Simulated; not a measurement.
`O=C([SiH3])O[SiH3]` and `O=C([SiH3])[AsH2]` differ in one atom or group.

PBE0-D4/def2-TZVP geometries, multiplicity 1.

Scalar relativity is left out up to krypton.

```json
{"property": "HOMO–LUMO gap (PBE0/def2-TZVPP) / eV", "`O=C([SiH3])O[SiH3]`": "7.06"}
{"property": "size of the dipole moment (ωB97M-V/def2-TZVPP) / D", "`O=C([SiH3])O[SiH3]`": "1.47"}
{"property": "HOMO energy (ωB97M-V/def2-TZVPP) / eV", "`O=C([SiH3])O[SiH3]`": "-10.41"}
{"property": "HOMO energy (B3LYP/def2-TZVPP) / eV", "`O=C([SiH3])O[SiH3]`": "-7.84"}
{"property": "LUMO energy (B3LYP/def2-TZVPP) / eV", "`O=C([SiH3])O[SiH3]`": "-1.26"}
{"property": "LUMO energy (PBE/def2-TZVPP) / eV", "`O=C([SiH3])O[SiH3]`": "-2.08"}
```

Task: Give the same properties after the change, and the shifts. (Best estimate.)

Result: the program gave:
| property | `O=C([SiH3])[AsH2]` | shift |
| --- | --- | --- |
| HOMO–LUMO gap (PBE0/def2-TZVPP) / eV | 4.81 | -2.25 |
| size of the dipole moment (ωB97M-V/def2-TZVPP) / D | 1.93 | 0.46 |
| HOMO energy (ωB97M-V/def2-TZVPP) / eV | -8.63 | 1.78 |
| HOMO energy (B3LYP/def2-TZVPP) / eV | -6.36 | 1.48 |
| LUMO energy (B3LYP/def2-TZVPP) / eV | -1.97 | -0.71 |
| LUMO energy (PBE/def2-TZVPP) / eV | -2.82 | -0.74 |

With PBE0 the HOMO rises by 1.52 eV and the LUMO falls by 0.73 eV, so the gap narrows by about 2.25 eV. PBE moves the HOMO by 1.23 eV and ωB97M-V by 1.78 eV. Dipoles are sizes alone; their direction can turn.

B3LYP here is the variant with VWN-RPA as its local correlation; programs differ in this.

Positive LUMOs are unbound, so they and the gaps depend on the basis.

Wall times of runs on species here (9 to 11 atoms): PBE0-D4/def2-TZVPP single point (2 runs), 3 to 3.4 s each; wB97M-V/def2-TZVPP single point (2 runs), 12 to 13 s each; PBE0-D4/def2-TZVP relaxation (2 runs), 30 to 41 s each. They ran on 4 threads of Arm Neoverse V1. The hosts were shared, and the program was a development build.
